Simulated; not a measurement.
Pa III, 89 electrons, occupied as [Rn] 5f2 6d1. All-electron calculation, Dirac Kohn-Sham, SOGGA, spin-unpolarised, spherical densities, finite nucleus; open shells are shared between the two j in proportion to 2j + 1; Fermi nuclear charge, rms radius 5.6995 fm. Program: a radial shooting solver on a logarithmic mesh with Libxc functionals.

Radial electron density D(r) = 4 pi r^2 rho(r):

r (bohr)   D(r) (e/bohr)
0.00064            11.74
0.0008743          18.05
0.001194           27.26
0.001619           39.84
0.002211           57.10
0.003021           78.62
0.004095           102.0
0.005594           124.2
0.007642           138.3
0.01036            139.0
0.01415            128.9
0.01933            123.4
0.0262             139.4
0.03579            168.7
0.04889            171.6
0.06627            146.1
0.09053            150.4
0.1237             169.5
0.1676             127.7
0.229              105.9
0.3128             120.5
0.424              75.14
0.5792             41.10
0.7913             32.55
1.072              17.92
1.465              10.26
2.002              5.703
2.713              1.921
3.706             0.3831
5.063            0.05405
6.861           0.003990

D(r) has 4 maxima, at r = 0.00904, 0.0427, 0.119, 0.296 bohr, and minima at 0.0184, 0.0753, 0.213 bohr, inside which lie 2.07, 10.89, 30.24 electrons.

The run behind this took 0.2 s (wall time) on one thread (processor not recorded).
